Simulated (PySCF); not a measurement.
## Nuclear quadrupole coupling in `CN(C)c1cnns1`

Compound: C4H7N3S.
Geometry (GFN2-xTB, Å), atoms numbered from 1 in this order:
```xyz
15
C4H7N3S angstrom
C     -1.3689   -0.7924   -0.5711
N     -0.5623    0.1467    0.1730
C     -1.0616    1.4943    0.2938
C      0.7744   -0.0569    0.2451
C      1.5169   -1.2024   -0.0259
N      2.8153   -1.0576    0.2302
N      3.1759    0.0615    0.6580
S      1.8945    1.1392    0.8052
H     -1.2213   -0.6975   -1.6531
H     -2.4179   -0.6131   -0.3419
H     -1.1187   -1.8083   -0.2714
H     -2.1361    1.4624    0.4678
H     -0.8639    2.0907   -0.6049
H     -0.5827    1.9811    1.1437
H      1.1522   -2.1399   -0.3977
```

Field gradients from the PBE0/pcSseg-1 density (PySCF, non-relativistic), principal values in atomic units, ordered |Vxx| ≤ |Vyy| ≤ |Vzz|:

| atom | Vxx | Vyy | Vzz |
| --- | --- | --- | --- |
| N2 | 0.5713 | 0.6205 | -1.1918 |
| N6 | 0.4760 | 0.6979 | -1.1740 |
| N7 | 0.0449 | 0.8603 | -0.9052 |
| S8 | -0.3616 | -1.7044 | 2.0659 |

Problem. Find the asymmetry η = (Vxx − Vyy)/Vzz and the couplings χ = eQV/h (234.96 MHz × Q in barn × V in au), with Q(14N) = 0.02044 b, Q(33S) = −0.0678 b.

Solution. 
```json
{"atom": "N2", "environment": "aniline-type nitrogen", "nucleus": "14N", "η": "0.04", "χzz (MHz)": "-5.72", "χxx (MHz)": "2.74", "χyy (MHz)": "2.98"}
{"atom": "N6", "environment": "pyridine-type nitrogen", "nucleus": "14N", "η": "0.19", "χzz (MHz)": "-5.64", "χxx (MHz)": "2.29", "χyy (MHz)": "3.35"}
{"atom": "N7", "environment": "pyridine-type nitrogen", "nucleus": "14N", "η": "0.90", "χzz (MHz)": "-4.347", "χxx (MHz)": "0.216", "χyy (MHz)": "4.132"}
{"atom": "S8", "environment": "ring sulfur", "nucleus": "33S", "η": "0.65", "χzz (MHz)": "-32.91", "χxx (MHz)": "5.76", "χyy (MHz)": "27.15"}
```

The gradient is axial or nearly so (η below 0.05) at N2. At N7 η is above 0.9: Vyy and Vzz are nearly equal in size and opposite in sign, so a small change could swap them and flip the sign of χzz. 

Problem. What is Vzz at N7 in SI units (1 au = 9.71736 × 10²¹ V/m²)?

Solution. -0.9052 au = -8.796 × 10²¹ V/m².

Problem. What couplings would deuterons (Q(2H) = 0.00286 b) have in place of the hydrogens, at this geometry?

Solution. 
| atom | bonded to | bond length (Å) | Vzz (au) | η | χzz (kHz) |
| --- | --- | --- | --- | --- | --- |
| H9 | C1 | 1.096 | 0.2921 | 0.06 | 196 |
| H10 | C1 | 1.089 | 0.3054 | 0.08 | 205 |
| H11 | C1 | 1.088 | 0.3052 | 0.07 | 205 |
| H12 | C3 | 1.089 | 0.3049 | 0.08 | 205 |
| H13 | C3 | 1.097 | 0.2911 | 0.06 | 196 |
| H14 | C3 | 1.090 | 0.2991 | 0.08 | 201 |
| H15 | C5 | 1.072 | 0.3447 | 0.11 | 232 |

Isolated species at its GFN2-xTB geometry, gas phase. GFN2-xTB bond lengths can be off by several hundredths of an ångström, more for odd bonds, and the gradients follow them. These gradients aren't converged with respect to the basis.

Time and hardware: the PBE0/pcSseg-1 NMR shielding run behind this (15 atoms in its input) took 75 s of wall time on one thread (processor not recorded).
